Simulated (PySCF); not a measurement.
PySCF job for C6H6O, SMILES C#CC1=C(C)CO1, TDDFT-PBE0/def2-SVPD. Coordinates come from a r2SCAN-D4/def2-SVP optimisation. The structure was generated by enumeration, and PubChem lists no compound with its InChIKey, so it may never have been made.

```python
import numpy as np
from pyscf import gto, scf, dft, tdscf

mol = gto.M(
    atom='''
    C    -0.39607665    2.85091495   -0.00000000
    C    -0.08445276    1.67256493    0.00000000
    C     0.25781585    0.30558846   -0.00000000
    C    -0.37369378   -0.89985479    0.00000000
    C    -1.76261075   -1.40248442   -0.00000000
    C     1.00477311   -1.50852455    0.00000000
    O     1.57365329   -0.15871639   -0.00000000
    H    -0.66732718    3.89057713    0.00000000
    H    -1.97584500   -2.02602894    0.88643886
    H    -1.97584501   -2.02602894   -0.88643887
    H    -2.47300952   -0.56246137    0.00000000
    H     1.31413510   -2.05777713    0.90547783
    H     1.31413510   -2.05777712   -0.90547783
    ''',
    basis='def2-SVPD',
    charge=0,
    spin=0,
    symmetry=True,
    max_memory=1600,
    verbose=4,
)
mf = dft.RKS(mol, xc='pbe0').density_fit(auxbasis='def2-universal-jkfit')
mf.grids.level = 3
mf.conv_tol = 1e-9
mf.max_cycle = 100
mf.kernel()
mf.grids = dft.Grids(mol).set(level=1).build(with_non0tab=True)  # coarser grid for the response kernel
td = tdscf.TDDFT(mf)
td.singlet = True
td.nstates = 10
td.conv_tol = 1e-4
td.positive_eig_threshold = 1e-6
td.kernel(x0=td.get_init_guess(mf, 15))
td.analyze()
tt = tdscf.TDA(mf)
tt.singlet = False
tt.nstates = 4
tt.conv_tol = 1e-4
tt.positive_eig_threshold = 1e-6
tt.kernel(x0=tt.get_init_guess(mf, 9))
tt.analyze(verbose=3)
```

Log of the run:

```
PySCF version 2.14.0

[INPUT] verbose = 4
[INPUT] num. atoms = 13
[INPUT] num. electrons = 50
[INPUT] charge = 0
[INPUT] spin (= nelec alpha-beta = 2S) = 0
[INPUT] symmetry True subgroup None
[INPUT] Mole.unit = angstrom
[INPUT] Symbol           X                Y                Z      unit          X                Y                Z       unit  Magmom
[INPUT]  1 C     -0.396076650000   2.850914950000   0.000000000000 AA   -0.748476392835   5.387448459928   0.000000000000 Bohr   0.0
[INPUT]  2 C     -0.084452760000   1.672564930000   0.000000000000 AA   -0.159592586864   3.160689643252   0.000000000000 Bohr   0.0
[INPUT]  3 C      0.257815850000   0.305588460000   0.000000000000 AA    0.487201347072   0.577478496228   0.000000000000 Bohr   0.0
[INPUT]  4 C     -0.373693780000  -0.899854790000   0.000000000000 AA   -0.706178898653  -1.700479104978   0.000000000000 Bohr   0.0
[INPUT]  5 C     -1.762610750000  -1.402484420000   0.000000000000 AA   -3.330851581714  -2.650311447769   0.000000000000 Bohr   0.0
[INPUT]  6 C      1.004773110000  -1.508524550000   0.000000000000 AA    1.898745995227  -2.850698251683   0.000000000000 Bohr   0.0
[INPUT]  7 O      1.573653290000  -0.158716390000   0.000000000000 AA    2.973773733121  -0.299930508580   0.000000000000 Bohr   0.0
[INPUT]  8 H     -0.667327180000   3.890577130000   0.000000000000 AA   -1.261065605678   7.352125242196   0.000000000000 Bohr   0.0
[INPUT]  9 H     -1.975845000000  -2.026028940000   0.886438860000 AA   -3.733805914591  -3.828639817043   1.675126671572 Bohr   0.0
[INPUT] 10 H     -1.975845010000  -2.026028940000  -0.886438870000 AA   -3.733805933489  -3.828639817043  -1.675126690469 Bohr   0.0
[INPUT] 11 H     -2.473009520000  -0.562461370000   0.000000000000 AA   -4.673310696242  -1.062897944948   0.000000000000 Bohr   0.0
[INPUT] 12 H      1.314135100000  -2.057777130000   0.905477830000 AA    2.483355429678  -3.888635201094   1.711105110565 Bohr   0.0
[INPUT] 13 H      1.314135100000  -2.057777120000  -0.905477830000 AA    2.483355429678  -3.888635182196  -1.711105110565 Bohr   0.0

nuclear repulsion = 260.485529962823
point group symmetry = Cs
symmetry origin: [-2.64561658e-09 -3.77944920e-10 -3.77945222e-10]
symmetry axis x: [1.00000000e+00 1.32765493e-09 4.66613643e-10]
symmetry axis y: [ 1.32765493e-09 -1.00000000e+00 -8.92534231e-11]
symmetry axis z: [-4.66613643e-10 -8.92534245e-11  1.00000000e+00]
num. orbitals of irrep A' = 128
num. orbitals of irrep A" = 63
number of shells = 81
number of NR pGTOs = 273
number of NR cGTOs = 191
basis = def2-SVPD
ecp = {}


[settings echo left out]
init E= -307.753179808704
HOMO (A") = -0.256262986907706  LUMO (A") = -0.0937745657919558  gap/eV = 4.42154
cycle= 1 E= -306.701228846127  delta_E= 1.05  |g|= 0.552  |ddm|= 10.9
HOMO (A") = -0.169621283752083  LUMO (A") = -0.0101771853954555  gap/eV = 4.33869
cycle= 2 E= -306.624114972688  delta_E= 0.0771  |g|= 0.854  |ddm|= 2.49
HOMO (A") = -0.222504053890484  LUMO (A") = -0.0231141908384058  gap/eV = 5.42567
cycle= 3 E= -306.762288366257  delta_E= -0.138  |g|= 0.149  |ddm|= 1.19
HOMO (A") = -0.233183151626069  LUMO (A") = -0.0335207197921781  gap/eV = 5.43309
cycle= 4 E= -306.766464206072  delta_E= -0.00418  |g|= 0.0581  |ddm|= 0.312
HOMO (A") = -0.232206504626564  LUMO (A") = -0.0331791271224059  gap/eV = 5.41581
cycle= 5 E= -306.767213028548  delta_E= -0.000749  |g|= 0.0209  |ddm|= 0.145
HOMO (A") = -0.23162957126426  LUMO (A") = -0.0316353328902234  gap/eV = 5.44212
cycle= 6 E= -306.767332560269  delta_E= -0.00012  |g|= 0.00419  |ddm|= 0.0489
HOMO (A") = -0.23153151837871  LUMO (A") = -0.0317061665454095  gap/eV = 5.43752
cycle= 7 E= -306.767336229245  delta_E= -3.67e-06  |g|= 0.0019  |ddm|= 0.00991
HOMO (A") = -0.231574266104504  LUMO (A") = -0.0317558405258857  gap/eV = 5.43734
cycle= 8 E= -306.767336993815  delta_E= -7.65e-07  |g|= 0.000695  |ddm|= 0.00384
HOMO (A") = -0.231626381557211  LUMO (A") = -0.0317840673909406  gap/eV = 5.43799
cycle= 9 E= -306.767337122601  delta_E= -1.29e-07  |g|= 0.000116  |ddm|= 0.00115
HOMO (A") = -0.231617327129192  LUMO (A") = -0.0317735873348632  gap/eV = 5.43803
cycle= 10 E= -306.76733712637  delta_E= -3.77e-09  |g|= 1.66e-05  |ddm|= 0.000327
HOMO (A") = -0.231617320059798  LUMO (A") = -0.0317731652172893  gap/eV = 5.43804
cycle= 11 E= -306.767337126438  delta_E= -6.78e-11  |g|= 5.86e-06  |ddm|= 5.16e-05
HOMO (A") = -0.231617499355759  LUMO (A") = -0.0317735725727795  gap/eV = 5.43803
Extra cycle  E= -306.767337126433  delta_E= 5.23e-12  |g|= 7.55e-06  |ddm|= 2.56e-05
converged SCF energy = -306.767337126433
tot grids = 51096
Overwritten attributes  positive_eig_threshold  of <class 'pyscf.tdscf.rks.TDDFT'>


******** <class 'pyscf.tdscf.rks.TDDFT'> for <class 'pyscf.df.df_jk.DFSymAdaptedRKS'> ********
nstates = 10 singlet
deg_eia_thresh = 1.000e-03
wfnsym = None
conv_tol = 0.0001
eigh lindep = 1e-12
eigh level_shift = 0
eigh max_cycle = 100


Excitation energies (eV)
[4.86804138 4.94484163 5.72131428 5.8529262  6.18665478 6.53863974
 6.66469296 6.83395801 7.1440183  7.34831801]

** Singlet excitation energies and oscillator strengths **
Excited State   1:   A"      4.86804 eV    254.69 nm  f=0.0001
      25 -> 27        0.69739
Excited State   2:  ???      4.94484 eV    250.73 nm  f=0.2754
      24 -> 27        0.12847
      25 -> 26       -0.69047
Excited State   3:   A"      5.72131 eV    216.71 nm  f=0.0001
      24 -> 26       -0.69628
Excited State   4:   A"      5.85293 eV    211.83 nm  f=0.0020
      25 -> 28        0.69974
Excited State   5:  ???      6.18665 eV    200.41 nm  f=0.0234
      23 -> 26       -0.61304
      24 -> 27        0.33598
Excited State   6:   A"      6.53864 eV    189.62 nm  f=0.0009
      23 -> 27        0.43943
      25 -> 29       -0.31314
      25 -> 30       -0.34438
      25 -> 31        0.24557
Excited State   7:   A"      6.66469 eV    186.03 nm  f=0.0019
      23 -> 27        0.22808
      25 -> 29        0.60210
      25 -> 30       -0.26294
Excited State   8:   A"      6.83396 eV    181.42 nm  f=0.0000
      23 -> 27        0.44819
      25 -> 30        0.52735
Excited State   9:   A"      7.14402 eV    173.55 nm  f=0.0038
      23 -> 27        0.11422
      25 -> 29       -0.17334
      25 -> 30       -0.16485
      25 -> 31       -0.63238
      25 -> 33        0.13222
Excited State  10:   A"      7.34832 eV    168.72 nm  f=0.0017
      22 -> 26       -0.70057

** Transition electric dipole moments (AU) **
state          X           Y           Z        Dip. S.      Osc.
  1        -0.0000     -0.0000     -0.0326      0.0011      0.0001
  2         0.4039      1.4527     -0.0000      2.2734      0.2754
  3         0.0000      0.0000      0.0249      0.0006      0.0001
  4        -0.0000      0.0000     -0.1185      0.0140      0.0020
  5        -0.2845      0.2712      0.0000      0.1545      0.0234
  6        -0.0000      0.0000      0.0736      0.0054      0.0009
  7        -0.0000     -0.0000     -0.1071      0.0115      0.0019
  8        -0.0000     -0.0000      0.0027      0.0000      0.0000
  9        -0.0000     -0.0000      0.1469      0.0216      0.0038
 10        -0.0000     -0.0000      0.0979      0.0096      0.0017

** Transition velocity dipole moments (imaginary part, AU) **
state          X           Y           Z        Dip. S.      Osc.
  1         0.0000     -0.0000     -0.0109      0.0001      0.0004
  2         0.0728      0.2599     -0.0000      0.0729      0.2673
  3         0.0000     -0.0000      0.0054      0.0000      0.0001
  4        -0.0000     -0.0000     -0.0251      0.0006      0.0020
  5        -0.0637      0.0599     -0.0000      0.0076      0.0224
  6        -0.0000      0.0000      0.0235      0.0006      0.0015
  7        -0.0000      0.0000     -0.0334      0.0011      0.0030
  8        -0.0000      0.0000      0.0015      0.0000      0.0000
  9        -0.0000      0.0000      0.0532      0.0028      0.0072
 10         0.0000     -0.0000      0.0311      0.0010      0.0024

** Transition magnetic dipole moments (imaginary part, AU) **
state          X           Y           Z
  1         0.0330     -0.4242      0.0000
  2         0.0000      0.0000      0.0767
  3         0.1999     -0.2038     -0.0000
  4         0.0321      0.0490     -0.0000
  5        -0.0000     -0.0000     -0.1954
  6        -0.2401      0.3763     -0.0000
  7         0.3849      0.3042     -0.0000
  8         0.0779     -0.2597     -0.0000
  9        -0.3948     -0.0774     -0.0000
 10         0.3528      0.7372      0.0000
Overwritten attributes  positive_eig_threshold  of <class 'pyscf.tdscf.rks.TDA'>


******** <class 'pyscf.tdscf.rks.TDA'> for <class 'pyscf.df.df_jk.DFSymAdaptedRKS'> ********
nstates = 4 triplet
deg_eia_thresh = 1.000e-03
wfnsym = None
conv_tol = 0.0001
eigh lindep = 1e-12
eigh level_shift = 0
eigh max_cycle = 100


Excitation energies (eV)
[2.91016873 4.57000156 4.99118501 5.33749887]

** Triplet excitation energies and oscillator strengths **
Excited State   1:   A'      2.91017 eV    426.04 nm  f=0.0000
Excited State   2:   A"      4.57000 eV    271.30 nm  f=0.0000
Excited State   3:   A'      4.99119 eV    248.41 nm  f=0.0000
Excited State   4:   A"      5.33750 eV    232.29 nm  f=0.0000
```

The run converged.

Cost: around 7 core-minutes (rough).
